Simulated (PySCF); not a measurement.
Results of a calculation; reference values are marked as such.
SiGe3H9O2

SiGe3H9O2 is a small molecule (built as: Si site whose three back bonds go to GeH3, OGeH3, OGeH3), neutral, doublet. The structure, one conformer, was relaxed in the gas phase by PBE0-D3(BJ)/def2-SVP. No frequency run checks that it is a minimum.

SMILES: [GeH3][O][Si]([GeH3])[O][GeH3]

```xyz
15

Si   -0.654   -0.794    0.480
Ge    0.738   -0.428    2.423
O     0.088   -1.904   -0.500
Ge    0.752   -1.725   -2.155
O    -0.720    0.621   -0.407
Ge   -1.399    2.258   -0.205
H     0.830   -1.703    3.282
H     0.109    0.689    3.284
H     2.168    0.011    2.036
H    -0.395   -1.397   -3.123
H     1.815   -0.614   -2.149
H     1.376   -3.092   -2.474
H    -0.275    3.167    0.319
H    -2.566    2.188    0.798
H    -1.878    2.697   -1.595
```
(Å; atoms numbered from 1)

EPR values by unrestricted B3LYP, IGLO-III on O Si, def2-TZVP-core on Ge, pcH-1 on H (-core: s and p functions uncontracted, three tight s functions added).

Question: Predict g and the largest hyperfine couplings. Where does the spin sit?

Answer: g = 2.0000, 2.0033, 2.0047. The spin sits on Si1 (71 %, bonded to 1 Ge + 2 O) by Mulliken populations.
```
atom  isotope  isotropic (MHz)  dipolar, principal values (MHz)
 Si1     29Si           -666.7               -115.0, 55.0, 60.0
 Ge2     73Ge            -99.6                  -17.0, 7.9, 9.1
  H9       1H             69.4                   -2.7, 0.0, 2.6
  O3      17O            -37.9                -21.4, 10.2, 11.2
  O5      17O            -22.9                -25.7, 12.2, 13.5
 H11       1H              5.7                  -1.0, -0.8, 1.9
```

Question: How do the isotropic couplings move with BHandHLYP?

Answer: Si1 -666.7 to -695.7 MHz, Ge2 -99.6 to -97.4 MHz, H9 69.4 to 68.2 MHz, O3 -37.9 to -39.9 MHz.

Hyperfine couplings lack scalar relativity, which matters from Cu on.

Of two timed runs behind this (inputs of 15 atoms), the shorter needed 12 min of wall time and the longer 14 min, on one thread of Intel Xeon Platinum 8488C. The hosts were shared, so the times are rough.
